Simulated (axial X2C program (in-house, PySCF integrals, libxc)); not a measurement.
## Potential curves of CfH, with spin–orbit coupling

All values were computed with an in-house relativistic program for diatomic molecules. Two-component (2c) means X2C with spin–orbit coupling and atomic mean-field two-electron Coulomb and Gaunt terms. Basis: Cf dyall-cv3z [15s17p11d8f4g], H dyall-v3z [6s2p1d] (cores contracted in-house); Gaussian nuclei, density fitting, unrestricted open shells. Masses: Cf 251.080 u, H 1.008 u.

State: Ω = 17/2 (⟨Sz⟩ = 2.33, ⟨Lz⟩ = 6.17 at HF). Energies in eV from the fragments at the same level (Cf + H). Fits are polynomials in 1 − R0/R over 0.85 to 1.23 times the lowest point R0.

```csv
R (Å),CCSD(T)
1.8792,-1.2066
1.9411,-1.2885
2.0030,-1.3361
2.0650,-1.3555
2.1373,-1.3491
2.2096,-1.3180
2.3025,-1.2506
```

Correlated methods: 21 electrons correlated (number of frozen shells: Cf 5 s, 4 p, 3 d, 1 f; H none), 283 virtual spin orbitals or spinors in MP2, 140 natural virtuals in coupled cluster.

Occupations by symmetry block were frozen at the best pattern of an incomplete PBE0 search. De is counted from the lowest determinant-based energies of the atoms at the same level, without counterpoise correction. CCSD and (T) use frozen natural virtuals with an MP2 correction for the truncation; (T) itself is uncorrected, so its De runs slightly low. With several unpaired electrons one determinant need not be a pure state. The lowest spin-free determinant has another configuration (M_S = 5/2, Λ = 3), so the order of states is uncertain and this need not be the ground state. Coupled cluster ran on the points near the minimum only. MP2 and coupled cluster on one determinant become unreliable at the stretched end.

(1) Fit the CCSD(T) curve near its minimum: give the equilibrium distance, the harmonic wavenumber and the well depth.

## Answers

(1) At CCSD(T), 2c: Re = 2.084 Å, ωe ≈ 1240 cm⁻¹, De = 1.36 eV to Cf + H; Be follows as 3.87 cm⁻¹.

Timing: the calculation behind this (2 atoms in its input) took 6.1 min of wall time on 2 threads of Arm Neoverse V2. The host was shared with other jobs.
